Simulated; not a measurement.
Values are calculated unless marked as measured or tabulated.
Species: Fr38+. Configuration: [Kr] 4d10 4f3 (the NIST ground configuration).

Code: a radial shooting solver on a logarithmic mesh with Libxc functionals. Model: Dirac Kohn-Sham, PBE, spin-unpolarised, spherical densities, point nucleus; open shells are shared between the two j in proportion to 2j + 1.

Energy parts (Ry):
total: -47001.4142
kinetic: 56386.9510
electron-nucleus: -114514.9929
Hartree: 11868.1008
exchange-correlation: -741.4732

Orbitals (lengths in bohr, moments of r in powers of bohr; r(max) is where P^2 peaks):
\begin{tabular}{lrrrr}
orbital & occ. & eigenvalue (Ry) & r(max) & <r^4> \\ \hline
1s1/2 & 2 & -7551.109 & 0.008939 & 2.618e-07 \\
2s1/2 & 2 & -1471.590 & 0.05273 & 0.00003655 \\
2p1/2 & 2 & -1420.231 & 0.03815 & 0.00002126 \\
2p3/2 & 4 & -1206.349 & 0.04646 & 0.00003694 \\
3s1/2 & 2 & -446.3635 & 0.1483 & 0.001279 \\
3p1/2 & 2 & -423.3507 & 0.1378 & 0.001095 \\
3p3/2 & 4 & -374.2957 & 0.1542 & 0.001624 \\
3d3/2 & 4 & -337.5214 & 0.1192 & 0.001039 \\
3d5/2 & 6 & -327.2990 & 0.1236 & 0.001165 \\
4s1/2 & 2 & -182.5809 & 0.3232 & 0.02198 \\
4p1/2 & 2 & -172.3846 & 0.3188 & 0.02195 \\
4p3/2 & 4 & -158.0579 & 0.3475 & 0.03003 \\
4d3/2 & 4 & -141.8539 & 0.3325 & 0.02894 \\
4d5/2 & 6 & -138.9788 & 0.3405 & 0.03144 \\
4f5/2 & 1.28571 & -118.9370 & 0.2817 & 0.02493 \\
4f7/2 & 1.71429 & -118.1144 & 0.2849 & 0.02582 \\
\end{tabular}

The highest occupied level is 4f7/2 at -1607.0 eV. For comparison, the ionisation energy in NIST's Atomic Spectra Database is 1670 eV (theoretical). In exact Kohn-Sham theory the highest level is minus the ionisation energy, but local and semilocal functionals leave it too shallow, through self-interaction and a potential that decays too fast; potentials with the right tail come closer.

Beside tabulated values, note that spin-unpolarised runs miss the spin-polarisation part of the exchange energy of open shells.

Timing: the run behind this took 0.12 s (wall time) on one thread (processor not recorded).
